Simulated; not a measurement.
Consider the substitution at a C–O bond: `C[O][W]([F])(=[S])=[S]` + `CCO` → `CCOC` + `[OH][W]([F])(=[S])=[S]`.

Isolated molecules relaxed with PBE0-D4/def2-TZVP; ΔE leaves out vibrations. CCSD(T)/CBS adds triple-zeta CCSD(T) − MP2 to the extrapolated MP2 energy (def2 sets, frozen cores). Functionals use def2-TZVPP. B3LYP here is the variant with VWN-RPA as its local correlation; programs differ in this. HSE06 is defined as in plane-wave codes. Elements past krypton have def2 core potentials. For W outer-core shells are correlated without core-valence functions, which leaves a few kJ/mol of doubt a bond. One conformer a species, not always the lowest.

Task: Is it downhill or uphill in electronic energy at CCSD(T)/CBS, and by how much? (An estimate is asked.)

Result: the program gave: Nearly level: ΔE = -0.01 eV.

Task: What do these levels give: LDA (SPW92), PBE-D4, B3LYP-D4, r2SCAN0-D4, HSE06-D4, ωB97M-V, PBE, BLYP, B3LYP, MP2/def2-SVP, CCSD(T)/def2-SVP, CCSD(T)/def2-TZVPP? (Best estimate.)

Result: the program gave: LDA (SPW92) -0.04, PBE-D4 0.00, B3LYP-D4 0.02, r2SCAN0-D4 -0.02, HSE06-D4 0.00, ωB97M-V -0.04, PBE -0.02, BLYP 0.00, B3LYP -0.01, MP2/def2-SVP 0.06, CCSD(T)/def2-SVP 0.04, CCSD(T)/def2-TZVPP 0.01 eV.

Largest T1 diagnostic among the species: 0.022, so the coupled-cluster value is less sure than usual.

At CCSD(T), def2-SVP lies +0.05 eV from the extrapolated value and def2-TZVPP +0.01 eV. Leaving LDA and LC-ωPBE aside and taking each functional with its dispersion term where it has one, the values, not all of them listed here, spread over 0.06 eV, from B97M-V to BLYP-D4.

Wall-clock times of runs on species here (6 to 12 atoms): BLYP-D4/def2-TZVPP single point (4 runs), 1.6 to 3.2 s each; B3LYP-D4/def2-TZVPP single point (4 runs), 2.5 to 8 s each; B97M-V/def2-TZVPP single point (4 runs), 5.5 to 16 s each; CCSD(T)/def2-TZVPP single point (4 runs), 30 s to 5.9 min each. They ran on 2 to 8 threads of Arm Neoverse V1 (where recorded). Some hosts were shared with other jobs. The program was a development build.
